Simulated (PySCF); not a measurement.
# Finite-field polarisability of Si²⁺ (silicon, charge +2)

[Ne] 3s2, closed-shell 1S. Calculation: PySCF 2.14, in aug-cc-pVTZ-DK (6s5p3d2f, 50 functions); scalar relativity by spin-free X2C-1e. Frozen: [Ne]. Energy changes in a uniform field (μhartree):

| axis | F (au) | HF | MP2 | CCSD | CCSD(T) |
| --- | --- | --- | --- | --- | --- |
| x | 0.004 | -99.040 | -96.310 | -95.077 | -95.077 |
| x | 0.008 | -396.181 | -385.261 | -380.334 | -380.334 |

Derive α along x at CCSD(T) from the two fields.

With ΔE = −αF²/2 − γF⁴/24, α = −(16 ΔE(F) − ΔE(2F))/(6F²) = 11.88 bohr³.

And the mean polarisability at each level?

HF 12.38, MP2 12.04, CCSD 11.88, CCSD(T) 11.88 bohr³.
